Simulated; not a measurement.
`CC1=[C]([AlH2])N1` + `[SiH3]N[SiH3]` → `[AlH2][N]([SiH3])[SiH3]` + `CC1=CN1`  (ligand exchange at the Al–C bond)

Computed with an electronic-structure code on PBE0-D4/def2-TZVP structures; ΔE is electronic, products minus reactants. CBS: MP2 limit from def2 TZ/QZ plus the TZ coupled-cluster correction, frozen cores. This one scheme is used for every species. Functionals use def2-TZVPP.

```json
{"level": "PBE", "ΔE (kJ/mol)": "-32.8"}
{"level": "PBE0", "ΔE (kJ/mol)": "-37.3"}
{"level": "HF/def2-TZVPP", "ΔE (kJ/mol)": "-36.0"}
{"level": "SCS-MP2/def2-TZVPP", "ΔE (kJ/mol)": "-47.3"}
{"level": "CCSD(T)/def2-TZVPP", "ΔE (kJ/mol)": "-47.9"}
{"level": "MP2/def2-QZVPP", "ΔE (kJ/mol)": "-48.0"}
{"level": "MP2/CBS(def2)", "ΔE (kJ/mol)": "-47.6"}
{"level": "CCSD/CBS(def2)", "ΔE (kJ/mol)": "-47.8"}
```

What does CCSD(T)/CBS give? (An estimate is asked.)

The program gave: -47.9 kJ/mol. The listed levels differ from it by 15.1, 10.6, 11.9, 0.6, 0.0, -0.1, 0.3, 0.1 kJ/mol.

Largest T1 diagnostic among the species: 0.013.

In def2-TZVPP, CCSD(T) changes the Hartree–Fock value by −11.9 kJ/mol (the triples alone add −0.0 kJ/mol) and MP2 changes it by −11.6 kJ/mol. From PBE to PBE0 (25 % exact exchange), in def2-TZVPP and without D4, ΔE moves by −4.6 kJ/mol. The D4 term adds −6.8 kJ/mol with B3LYP and −3.5 kJ/mol with PBE0; it sums over pairs of atoms, weighted by their polarisabilities, and B3LYP, whose exchange is more repulsive, gets the larger term.

B3LYP here is the variant with VWN-RPA as its local correlation; programs differ in this.

CCSD(T)/CBS has its own doubt, a few kJ/mol and more with outer-core shells, so smaller differences from it don't rank the levels.

Wall times of runs on species here (9 to 12 atoms): PBE0-D4/def2-TZVPP single point (4 runs), 1.9 to 11 s each; MP2/def2-QZVPP single point (3 runs), 14 to 48 s each; PBE0-D4/def2-TZVP relaxation (4 runs), 16 to 66 s each; PBE0-D4/def2-TZVP vibrational analysis (3 runs), 86 s to 4.6 min each. They ran on 2 to 4 threads of various Arm Neoverse and Intel Xeon processors (where recorded). Some hosts were shared with other jobs. The program was a development build.
